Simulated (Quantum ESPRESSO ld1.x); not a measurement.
Results of a calculation; reference values are marked as such.
Question: The mean radii <r> (bohr) of the occupied orbitals of an atom or ion are listed with their occupations. Code: ld1.x of Quantum ESPRESSO 7.5. Model: Dirac Kohn-Sham, relativistic LDA (MacDonald-Vosko exchange, VWN5 correlation), spin-unpolarised, spherical densities, point nucleus.

| orbital | occ. | <r> |
|---|---|---|
| 1s1/2 | 2 | 0.01181 |
| 2s1/2 | 2 | 0.04751 |
| 2p1/2 | 2 | 0.03777 |

Name the element and its charge. Open shells, if any, fill j = l - 1/2 first.

Answer: Z = 101, mendelevium, charge +95: Md95+ in [He] 2s2 2p2. The 1s radius gives Z: for a bare nucleus <r> = (2 gamma + 1)/(2Z) with gamma = sqrt(1 - (Z/c)^2), 0.01164 bohr for Z = 101, and screening makes it slightly larger (0.01181 here). The occupations add up to 6, and the charge is Z minus that.

Timing: the run behind this took 0.59 s on one thread of Intel Xeon at 2.6 GHz. The host was shared, so the time is rough.
